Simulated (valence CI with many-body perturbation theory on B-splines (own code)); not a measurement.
## Hyperfine factors and g values of Db⁹⁰⁺

Computed by configuration interaction combined with many-body perturbation theory (CI+MBPT): five valence electrons over a frozen Dirac-Fock core [Ne], radial functions for each j: 11 s, 11 p, 10 d, 8 f, 5 g, 2 h, with the one-electron correlation potential Σ1 (screened to all orders), the two-electron term Σ2, the three-electron term Σ3, Breit, model QED; selected single and double excitations, second order for the rest, scaled by the run's own slope (own B-spline code, finite nucleus).

No measured spectrum was set against this ion. As an estimate, large intervals hold to a few tenths of a per cent, small ones and those within an open d or f shell to about a per cent. Among the levels kept, up to 3800 cm⁻¹ of a level comes from second order outside the variational space, and about a tenth of that is noise between levels of different J, which matters for small intervals.

A/g_I is the dipole constant over the nuclear g factor μ/I (μ in nuclear magnetons, uniformly magnetised nucleus), B/Q the quadrupole constant per barn. Both hold the static response of the core; the bare values leave it out. Large factors of s and p1/2 electrons are usually good to 5 to 10 %; those of open d and f shells near neutrality can be off by tens of per cent, and small factors of p3/2, d and f electrons come from cancelling terms and can be off by a factor of two or in sign, in half-filled shells by more. B is blank for J = 1/2, where it vanishes, and for nearly pure S terms. Energies count from the lowest level.

Levels are named by their leading jj configuration (3d3/2^4 stands for four electrons in 3d with j = 3/2), which in mixed levels can hold well under half, so a name can repeat and another be missing. Letters in brackets count levels of one name in rising energy.

```csv
Level,E (× 10³ cm⁻¹),g,A/g_I (MHz),A/g_I bare,B/Q (MHz/b),B/Q bare
(3s^2 3p1/2^2 3p3/2) J=3/2,0.00,1.309,735000,728000,1640000,1620000
(3s^2 3p1/2^2 3d3/2) J=3/2,2928.8,0.767,398000,416000,303000,310000
(3s^2 3p1/2^2 3d5/2) J=5/2,6381.1,1.174,147000,155000,268000,271000
(3s^2 3p1/2 3p3/2^2) J=3/2,16566,1.441,-2410000,-2380000,46100,45600
(3s^2 3p1/2 3p3/2^2) J=5/2,16693,1.168,3900000,3850000,-1140,-1100
(3s^2 3p1/2 3p3/2^2) J=1/2,16897,0.621,1.65e+07,1.63e+07,,
(3s 3p1/2^2 3p3/2^2) J=5/2,19102,1.413,8360000,8220000,155000,153000
(3s^2 3p1/2 3p3/2 3d3/2) J=3/2 [a],19344,1.068,-3820000,-3740000,-258000,-255000
(3s^2 3p1/2 3p3/2 3d3/2) J=5/2 [a],19433,0.957,2920000,2890000,-99000,-93800
(3s^2 3p1/2 3p3/2 3d3/2) J=1/2 [a],19446,1.046,2.62e+07,2.57e+07,,
(3s^2 3p1/2 3p3/2 3d3/2) J=1/2 [b],19512,1.076,1.34e+07,1.32e+07,,
(3s^2 3p1/2 3p3/2 3d3/2) J=3/2 [b],19529,0.946,2410000,2390000,-716000,-711000
(3s^2 3p1/2 3p3/2 3d3/2) J=7/2,19569,0.985,2850000,2820000,1930000,1920000
(3s^2 3p1/2 3p3/2 3d3/2) J=5/2 [b],20006,1.123,-399000,-381000,1720000,1710000
(3s^2 3p1/2 3p3/2 3d3/2) J=1/2 [c],20204,1.665,1.36e+07,1.34e+07,,
(3s^2 3p1/2 3p3/2 3d3/2) J=3/2 [c],20268,1.182,-2760000,-2700000,72000,68600
(3s 3p1/2^2 3p3/2 3d3/2) J=5/2 [a],21990,1.212,6950000,6840000,498000,491000
(3s 3p1/2^2 3p3/2 3d3/2) J=3/2 [a],22009,1.177,1800000,1790000,87700,82400
(3s 3p1/2^2 3p3/2 3d3/2) J=1/2 [a],22054,2.214,2.07e+07,2.04e+07,,
(3s 3p1/2^2 3p3/2 3d3/2) J=7/2,22136,1.185,6370000,6280000,1920000,1910000
(3s 3p1/2^2 3p3/2 3d3/2) J=3/2 [b],22316,1.012,4510000,4450000,-771000,-763000
(3s^2 3p1/2 3d3/2^2) J=5/2,22328,0.789,555000,568000,530000,528000
(3s 3p1/2^2 3p3/2 3d3/2) J=1/2 [b],22483,0.533,8300000,8190000,,
(3s 3p1/2^2 3p3/2 3d3/2) J=5/2 [b],22681,0.865,-451000,-424000,721000,720000
(3s^2 3p1/2 3p3/2 3d5/2) J=7/2 [a],22712,1.288,-1420000,-1390000,1770000,1760000
(3s^2 3p1/2 3p3/2 3d5/2) J=9/2,22856,1.157,2170000,2150000,1900000,1890000
(3s^2 3p1/2 3p3/2 3d5/2) J=3/2 [a],22889,1.298,-3040000,-2980000,-660000,-652000
(3s^2 3p1/2 3p3/2 3d5/2) J=5/2 [a],22933,1.083,3150000,3110000,-1180000,-1170000
(3s^2 3p1/2 3p3/2 3d5/2) J=5/2 [b],23118,1.283,-1580000,-1550000,-76200,-73400
(3s^2 3p1/2 3p3/2 3d5/2) J=7/2 [b],23172,1.121,2630000,2600000,-169000,-164000
(3s^2 3p1/2 3d3/2^2) J=1/2,23174,0.621,1.58e+07,1.55e+07,,
(3s^2 3p1/2 3d3/2^2) J=3/2,23255,0.805,-2650000,-2580000,-160000,-158000
(3s^2 3p1/2 3p3/2 3d5/2) J=3/2 [b],23289,0.924,5270000,5200000,159000,159000
(3s^2 3p1/2 3p3/2 3d5/2) J=1/2,23316,1.214,-5570000,-5470000,,
(3s 3p1/2^2 3d3/2^2) J=3/2,25014,0.500,-7790000,-7640000,3730,4060
(3s 3p1/2^2 3d3/2^2) J=5/2,25147,1.018,8560000,8430000,-371,-513
(3s 3p1/2^2 3p3/2 3d5/2) J=9/2,25241,1.309,4920000,4850000,1900000,1880000
(3s 3p1/2^2 3d3/2^2) J=1/2,25430,2.064,4.13e+07,4.06e+07,,
(3s 3p1/2^2 3p3/2 3d5/2) J=5/2,25475,1.337,7720000,7600000,-920000,-911000
(3s 3p1/2^2 3p3/2 3d5/2) J=7/2 [a],25560,1.255,3210000,3170000,743000,739000
```

Time and hardware: the run behind this needed 2 min (wall time) on one thread of Arm Neoverse V2. The host was shared with other jobs, which can slow a run.
